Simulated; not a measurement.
Q: Species: Cm+. Configuration: [Rn] 5f7 7s2 (the NIST ground configuration). Method: scalar-relativistic Kohn-Sham, LDA (Slater exchange, Perdew-Wang correlation), spin-polarised, spherical densities, point nucleus; open shells are filled with parallel spins first (spin-orbit coupling, left out, can overturn this in heavy ions); hard spherical wall at 2 bohr; computed with a radial shooting solver on a logarithmic mesh with Libxc functionals. Some entries of the table are withheld. Estimate them.

orbital  occ.  eigenvalue (eV)  <r> (bohr)
1s down     1        -128809.1     0.01278
1s up       1        -128809.1     0.01278
2s up       1        -24424.46     0.05366
2s down     1        -24424.41     0.05366
2p up       3        -19941.11     0.05066
2p down     3        -19941.06     0.05066
3s up       1        -6197.203      0.1386
3s down     1        -6196.287      0.1386
3p up       3        -4966.784      0.1440
3p down     3        -4965.830      0.1440
3d up       5        -3973.617      0.1312
3d down     5        -3972.844      0.1312
4s up       1        -1566.981      0.2990
4s down     1        -1566.294      0.2991
4p up       3        -1166.579      0.3244
4p down     3        -1165.948      0.3244
4d up       5        -789.6372      0.3360
4d down     5        -788.9464      0.3360
4f up       7        -398.3138      0.3290
4f down     7        -397.3453      0.3288
5s up       1        -310.4002      0.6189
5s down     1        -307.4321      0.6173
5p up       3        -186.3550      0.7048
5p down     3        -182.6528      0.7028
5d up       5         -63.9654      0.8262
5d down     5         -59.7175      0.8246
6s up       1          -2.1548       1.184
6s down     1           1.7143       1.188
6p up       3          41.3508       1.241
6p down     3          44.7606       1.245
5f up       7          49.2536       1.028
5f down     0          53.6296       1.030
6d up       0          99.7202         (1)
6d down     0         102.7166         (2)
6f up       0         179.6416       1.164
6f down     0         182.5428       1.163
7s up       1         193.4952       1.227
7s down     1         196.5142       1.226
7p up       0         252.1077       1.207
7p down     0         255.1441       1.206

A: 
(1) 6d up <r> (bohr): 1.248
(2) 6d down <r> (bohr): 1.251

Cost: the calculation behind this took 0.49 s of wall time on one thread of Intel Xeon Platinum 8259CL. The host was shared with other jobs, which can slow a run.
